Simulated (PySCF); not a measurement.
Values are calculated unless marked as measured or tabulated.
# CH7GeOSi

CH7GeOSi is a small molecule (built as: Si site whose three back bonds go to CH3, OGeH3, H), neutral, doublet. The structure, one conformer, was relaxed in the gas phase by PBE0-D3(BJ)/def2-SVP. No frequency run checks that it is a minimum.

SMILES: C[SiH][O][GeH3]

```csv
atom,x (Å),y (Å),z (Å)
Si1,-0.811,0.105,-1.124
C2,-1.857,-0.030,0.435
O3,0.760,-0.368,-0.837
Ge4,2.110,0.207,0.167
H5,-1.350,-0.808,-2.187
H6,-1.797,-1.052,0.844
H7,-1.524,0.673,1.215
H8,-2.912,0.190,0.206
H9,3.290,-0.721,-0.147
H10,2.421,1.667,-0.211
H11,1.702,0.109,1.650
```

EPR values by unrestricted B3LYP, IGLO-III on C O Si, def2-TZVP-core on Ge, pcH-1 on H (-core: s and p functions uncontracted, three tight s functions added).

Question: Predict g and the largest hyperfine couplings. Where does the spin sit?

Answer: g = 2.0007, 2.0022, 2.0037. The spin sits on Si1 (85 %, bonded to 1 C + 1 O + 1 H) by Mulliken populations.
```csv
atom,isotope,isotropic (MHz),"dipolar, principal values (MHz)"
Si1,29Si,-582.9,"-144.7, 72.0, 72.6"
H5,1H,114.9,"-7.5, -0.4, 7.9"
C2,13C,51.3,"-6.2, -5.4, 11.6"
H6,1H,52.3,"-4.4, 0.1, 4.4"
O3,17O,-18.1,"-30.2, 14.6, 15.7"
H7,1H,4.0,"-5.1, -2.8, 7.9"
```

Question: How do the isotropic couplings move with BHandHLYP?

Answer: Si1 -582.9 to -616.4 MHz, H5 114.9 to 117.5 MHz, C2 51.3 to 53.4 MHz, H6 52.3 to 51.3 MHz.

Hyperfine couplings lack scalar relativity, which matters from Cu on.

Timing: of two timed runs behind this (inputs of 11 atoms), the shorter took 1.7 min of wall time and the longer 1.8 min, on one thread of Arm Neoverse V2. The hosts were shared with other jobs.
